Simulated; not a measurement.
The thallium ion Tl45+, configuration [Kr].

Calculated with a radial shooting solver on a logarithmic mesh with Libxc functionals: scalar-relativistic Kohn-Sham, OLYP, spin-polarised, spherical densities, finite nucleus; Fermi nuclear charge, rms radius 5.4759 fm.

Energy parts (hartree):
| part | energy |
|---|---|
| total | -18874.8946 |
| kinetic | 21415.8634 |
| electron-nucleus | -43860.7832 |
| Hartree | 3863.9914 |
| exchange-correlation | -293.9662 |

Orbitals (lengths in bohr, moments of r in powers of bohr; r(90%) holds 90 % of the orbital's charge):
\begin{tabular}{lrrrrrr}
orbital & occ. & eigenvalue (hartree) & <1/r> & <r> & r(90%) & <r^2> \\ \hline
1s & 2 & -3226.674 & 99.37 & 0.01632 & 0.0299 & 0.0003691 \\
2s & 2 & -642.1545 & 23.35 & 0.06871 & 0.107 & 0.005596 \\
2p & 6 & -564.0986 & 20.61 & 0.06228 & 0.102 & 0.004743 \\
3s & 2 & -212.6595 & 8.780 & 0.1753 & 0.257 & 0.03511 \\
3p & 6 & -190.0607 & 7.986 & 0.1762 & 0.263 & 0.03595 \\
3d & 10 & -167.3627 & 7.503 & 0.1589 & 0.245 & 0.02941 \\
4s & 2 & -99.08863 & 4.229 & 0.3528 & 0.498 & 0.1399 \\
4p & 6 & -90.68338 & 3.917 & 0.3643 & 0.519 & 0.1501 \\
4d & 0 & -81.70903 & 3.675 & 0.3611 & 0.524 & 0.1490 \\
5s & 0 & -57.22569 & 2.423 & 0.6074 & 0.842 & 0.4119 \\
\end{tabular}

The highest occupied level is 4p at -2467.6 eV. The density falls to 0.001 e/bohr^3 at r = 0.94 bohr. Summed over all electrons, <r^2> = 1.801 bohr^2, which gives a Langevin (diamagnetic) susceptibility term of -1.43 x 10^-6 cm^3/mol.

Run time: the run behind this took 0.24 s on one thread of Arm Neoverse N1. The host was shared, so the time is rough.
